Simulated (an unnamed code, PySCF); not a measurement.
Energy difference 2 R1 → P1 + P2, each structure at its B3LYP-D3(BJ)/def2-TZVP stationary point, reached from a drawn start (curvature not checked).
P1, Br3Ti (SMILES [Br][Ti]([Br])[Br]) (charge 0, multiplicity 2):
```xyz
4

Ti     0.00041    -0.00031    -0.00055
Br     2.35434    -0.00928    -0.00897
Br    -1.16841     2.04278    -0.00172
Br    -1.18624    -2.03319     0.01114
```
R1, Br2Ti (SMILES [Br][Ti][Br]) (charge 0, multiplicity 3):
```xyz
3

Ti     0.0000     0.0000    -0.0002
Br     2.4030    -0.0043     0.0109
Br    -2.4030     0.0043    -0.0107
```
P2, BrTi (SMILES [Ti][Br]) (charge 0, multiplicity 4):
```
atom    x (Å)    y (Å)    z (Å)
----  -------  -------  -------
Ti    -0.0095  -0.0191  -1.2118
Br     0.0095   0.0191   1.2118
```

P less R. No zero-point or thermal terms; open shells are unrestricted; no spin–orbit coupling. The spin states of the d-block species are the ones drawn and need not be the lowest.

Correlated levels freeze the cores. In cc and def2 sets filled d and f shells under p-block atoms count as core.

Run with the unnamed code (Gaussian orbitals); PySCF for the D3/D4 terms. Each number belongs to the level named beside it.

```
level                    reaction energy (kJ/mol)
-----------------------  ------------------------
revPBE/def2-TZVPP                            28.5
B3LYP/def2-TZVPP                             60.0
BHLYP-D3(BJ)/def2-TZVPP                      95.3
CAM-B3LYP-D4/def2-TZVPP                      74.7
wB97X-V/def2-TZVPP                           82.1
SCS-MP2/def2-SVP                             96.1
SCS-MP2/def2-TZVPP                              ?
SCS-MP2/def2-QZVPP                              ?
CCSD(T)/def2-TZVPP                              ?
```

Q: What belongs in the gaps?

A: 
- SCS-MP2/def2-TZVPP, reaction energy (kJ/mol): 84.2
- SCS-MP2/def2-QZVPP, reaction energy (kJ/mol): 84.4
- CCSD(T)/def2-TZVPP, reaction energy (kJ/mol): 81.8

The unnamed code is a quantum-chemistry and plane-wave program.
